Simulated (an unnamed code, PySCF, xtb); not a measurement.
Gas-phase reaction R1 + R2 → P1, each structure at its B3LYP-D3(BJ)/def2-SVP stationary point, reached from a drawn start (curvature not checked).
R1: F2H6O2Si3 (SMILES F[Si](F)(O[SiH3])O[SiH3]), charge 0, multiplicity 1.
P1, F2H8O3Si3 (SMILES F[Si](F)(O[SiH3])O[SiH3].O) (charge 0, multiplicity 1):
```xyz
16

F      0.35655     3.16771    -0.67491
Si     0.19705     1.57680    -0.56199
F      0.27401     1.02571    -2.08580
O     -1.26114     1.25235     0.05731
Si    -2.35848     0.06892     0.49003
O      1.44629     0.99742     0.28605
Si     2.21424    -0.36338     0.87782
H     -2.89081    -0.62724    -0.71165
H     -3.47804     0.77589     1.16934
H     -1.75536    -0.90333     1.43911
H      3.31726     0.13224     1.74517
H      2.79897    -1.16727    -0.22853
H      1.28973    -1.18915     1.69830
O     -0.05635    -1.35102    -0.85640
H     -0.14312    -2.31253    -0.86228
H      0.04920    -1.08311    -1.78168
```
R2: H2O (SMILES O), charge 0, multiplicity 1.

| level | reaction energy (kJ/mol) | minus MP2/CBS(aug-cc-pV(T+d)Z, aug-cc-pV(Q+d)Z) + ΔCCSD(T)/aug-cc-pV(D+d)Z |
|---|---|---|
| GFN2-xTB | -28.2 | 0.1 |
| HF/aug-cc-pV(D+d)Z | -12.1 | 16.2 |
| HF/aug-cc-pV(T+d)Z | -7.2 | 21.1 |
| SVWN5/def2-TZVPPD | -47.2 | -18.9 |
| PBE-D3(BJ)/def2-TZVPPD | -24.3 | 4.0 |
| BLYP/def2-TZVPPD | -1.2 | 27.1 |
| BLYP-D3(BJ)/def2-TZVPPD | -22.4 | 5.9 |
| BLYP-D4/def2-TZVPPD | -24.4 | 3.9 |
| B3LYP-D3(BJ)/def2-TZVPPD | -26.7 | 1.6 |
| B3LYP-D4/def2-TZVPPD | -27.0 | 1.3 |
| PBE0-D3(BJ)/def2-TZVPPD | -26.4 | 1.9 |
| wB97X-V/def2-TZVPPD | -28.0 | 0.3 |
| wB97M-V/def2-TZVPPD | -30.5 | -2.2 |
| MP2/aug-cc-pV(D+d)Z | -32.5 | -4.2 |
| MP2/aug-cc-pV(Q+d)Z | -26.7 | 1.6 |
| MP2/CBS(aug-cc-pV(T+d)Z, aug-cc-pV(Q+d)Z) | -26.4 | 1.9 |
| SCS-MP2/aug-cc-pV(D+d)Z | -28.1 | 0.2 |
| SCS-MP2/aug-cc-pV(T+d)Z | -24.1 | 4.2 |
| SCS-MP2/aug-cc-pV(Q+d)Z | -21.5 | 6.8 |
| MP2/CBS(aug-cc-pV(T+d)Z, aug-cc-pV(Q+d)Z) + ΔCCSD(T)/aug-cc-pV(D+d)Z | -28.3 | 0.0 |

 The comparison column counts from a level with limits of its own.

P less R. No zero-point or thermal terms. One arrangement of each flexible species, with no search for the lowest. No counterpoise correction.

Cores are frozen in the correlated methods. CBS: X⁻³ extrapolation of the correlation energy, Hartree–Fock from the larger set.

Codes used: unnamed code; PySCF for the D3/D4 terms; xtb for the GFN methods. Each number belongs to the level named beside it.
